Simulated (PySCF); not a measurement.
Several orderings of computed values.

Species are written as SMILES; each is one conformer at its optimised geometry, gas phase, non-relativistic unless stated. Electronic properties by PySCF.

The conformers computed, where there is a choice (atom-mapped SMILES and torsion angles):
- `[CH3:1][CH2:2][P:3]1[CH:4]=[CH:5][CH2:6][CH:7]=[CH:8]1`: C1–C2–P3–C4 -49°
- `[CH2:1]=[CH:2]/[CH:3]=[P:4]/[CH:5]1[CH2:6][CH2:7][CH2:8]1`: C1–C2–C3–P4 179°, C3–P4–C5–C6 53°
- `[CH3:1][P:2]([CH3:3])[CH2:4][P@@H:5](=[O:6])[C:7]#[C:8][PH2:9]`: C1–P2–C4–P5 -84°, P2–C4–P5–O6 70°
- `[SiH3:1][O:2][CH2:3][O:4][C:5]1=[C:6]([SiH2:7][Cl:8])[CH2:9]1`: Si1–O2–C3–O4 41°, O2–C3–O4–C5 68°, C3–O4–C5–C6 3°, C5–C6–Si7–Cl8 97°
- `[CH2:1]=[C:2]([SiH2:3][O:4][SiH2:5][Cl:6])[C:7]([CH3:8])=[O:9]`: C1–C2–Si3–O4 -149°, C2–Si3–O4–Si5 23°, Si3–O4–Si5–Cl6 152°, C1–C2–C7–C8 -61°
- `[CH:1]#[C:2][CH2:3][P:4]([CH3:5])[CH2:6][CH:7]=[CH2:8]`: C2–C3–P4–C5 -169°, C3–P4–C6–C7 -174°, P4–C6–C7–C8 110°

The conformers of `O=C1CCP(C(F)(F)F)CC1` and `C=CC1=CCC[P@@H+]1C` aren't listed.

Question: Rank by smallest rotational constant, highest first (GFN2-xTB).
A. `Cc1cp(C)cc1C`
B. `C(OC1=C([SiH2]Cl)C1)O[SiH3]`
C. `C1[CH]C=1` [radical]
D. `CCP1C=CCC=C1`
E. `CP(C)C[P@@H](=O)C#CP`
F. `S=C=S`
G. `C1CCC1/P=C/C=C`

Answer: C (14.935 GHz), F (3.289 GHz), D (1.261 GHz), A (1.041 GHz), G (0.823 GHz), B (0.449 GHz), E (0.320 GHz).

Question: Rank by dipole moment, lowest first (PBE0/pcSseg-1 at GFN2-xTB geometries).
A. `C1C(=C1[SiH2]Cl)OCO[SiH3]`
B. `CCP1C=CCC=C1`
C. `S=C=S`
D. `C=C([SiH2]O[SiH2]Cl)C(C)=O`
E. `C=C/C=P/C1CCC1`
F. `CP(C)C[P@@H](=O)C#CP`

Answer: C (0.00 D), B (1.33 D), E (1.49 D), A (2.34 D), F (3.68 D), D (5.31 D).

Question: Give the two extremes of that set in atomic units.

Answer: `S=C=S`: 0.00 au; `C=C([SiH2]O[SiH2]Cl)C(C)=O`: 2.09 au.

Question: Rank by HOMO–LUMO gap, highest first (PBE0/pcSseg-1 at GFN2-xTB geometries).
A. `CCP1C=CCC=C1`
B. `[SiH3]OCOC1=C([SiH2]Cl)C1`
C. `C=CC1=CCC[P@@H+]1C`
D. `C=C([SiH2]O[SiH2]Cl)C(C)=O`
E. `C#CCP(C)CC=C`
F. `O=C1CCP(C(F)(F)F)CC1`

Answer: E (6.90 eV), F (6.69 eV), B (6.41 eV), A (6.17 eV), D (6.04 eV), C (5.71 eV).

Question: Rank by HOMO energy, highest first (PBE0/pcSseg-1 at GFN2-xTB geometries).
A. `CCP1C=CCC=C1`
B. `C=C/C=P/C1CCC1`
C. `C=CC1=CCC[P@@H+]1C`
D. `C=C([SiH2]O[SiH2]Cl)C(C)=O`
E. `O(C1=C([SiH2]Cl)C1)CO[SiH3]`

Answer: A (-6.11 eV), B (-6.41 eV), E (-7.01 eV), D (-7.71 eV), C (-11.15 eV).

Run times: 11 timed runs behind this (inputs of 3 to 20 atoms) took 3.6 s to 2.9 min of wall time each (median 50 s), on one thread of Arm Neoverse V1 or Arm Neoverse V2 (where recorded). Some hosts were shared, so the times are rough.
